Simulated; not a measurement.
## Four-centre ligand exchange

Start structure (C₂H₁₅AlN₂Si₂, closed shell), relaxed at PBE0-D4/def2-TZVP:

```tsv
atom	x (Å)	y (Å)	z (Å)
Al1	-0.0976	-0.1534	-0.7416
C2	1.4607	-0.7162	-1.8013
C3	-1.9287	-0.4812	-1.3821
N4	0.1258	-0.3149	1.0973
Si5	-1.2087	0.0686	2.0964
Si6	1.6557	-0.7830	1.7163
H7	-0.1999	2.2887	-1.7451
N8	0.0059	1.8994	-0.8310
H9	1.5602	-1.8065	-1.8133
H10	2.4127	-0.3229	-1.4277
H11	1.3705	-0.4025	-2.8477
H12	-2.1768	-1.5465	-1.3272
H13	-2.0558	-0.1877	-2.4306
H14	-2.6975	0.0448	-0.8053
H15	-0.7920	0.3070	3.5062
H16	-1.8570	1.3355	1.6128
H17	-2.2861	-0.9604	2.0988
H18	1.6150	-0.8813	3.2026
H19	2.1113	-2.0949	1.1773
H20	2.7204	0.2084	1.3650
H21	-0.6657	2.2783	-0.1683
H22	0.9275	2.2205	-0.5513
```

The step: C₂H₁₂AlNSi₂ ([CH3][Al]([CH3])[N]([SiH3])[SiH3]) + NH₃ → CH₁₁AlN₂Si₂ ([CH3][Al]([NH2])[N]([SiH3])[SiH3]) + CH₄; bonds formed: C2–H7; dative contacts that become bonds: Al1–N8; bonds broken: Al1–C2, H7–N8. Program: an electronic-structure code. Basis: def2-TZVPP and def2-QZVPP. Cores are frozen in the correlated methods. Extrapolation: Hartree–Fock as exp(−7.88 √X), correlation as X^−2.97. Energies below are by CCSD(T) at an estimated basis limit (MP2 extrapolated from triple and quadruple zeta, plus CCSD(T) − MP2 in triple zeta).

(1) What are the electronic barrier and the energy of the step, from the start structure to the end structure? (To be estimated.)

The T1 diagnostic stays at or below 0.011.

Results:

(1) The calculation gives: Barrier 35.03 kcal/mol; step energy 1.58 kcal/mol (uphill); reverse barrier, their difference, 33.45 kcal/mol. Barrier and step energy count from the start structure, the reverse barrier from the end structure.

The saddle point: One imaginary mode of 1423i cm⁻¹.
| pair | start (Å) | saddle (Å) | end (Å) |
| --- | --- | --- | --- |
| Al1–N8 | 2.06 | 1.90 | 1.77 |
| C2–H7 | 3.43 | 1.43 | 1.09 |
| Al1–C2 | 1.97 | 2.16 | 3.34 |
| H7–N8 | 1.01 | 1.34 | 3.03 |

Zero-point energy (harmonic, PBE0-D4): ZPE is 104.91 kcal/mol at the start and 101.51 kcal/mol at the saddle, so the barrier goes from 35.03 to 31.64 kcal/mol.

The step is the kind of exchange with an N–H group that builds nitride films in atomic layer and chemical vapour deposition. Here a small cluster stands in for the surface site.

Labels in which every atom is bracketed show which atoms are joined, not bond orders.

For scale, one of the runs: CCSD(T)/def2-TZVPP, 460 basis functions, launched by `dft run in.yaml --threads 4 --pin off --events-out ev --progress --plain --max-ram 63488MiB --backend cuda --devices 0, --max-vram 37GiB`. Hardware: 4 CPU threads of an AMD EPYC 7R13 and a share of one NVIDIA H100, shared host. Wall time 34 s; peak host memory 1.2 GiB.
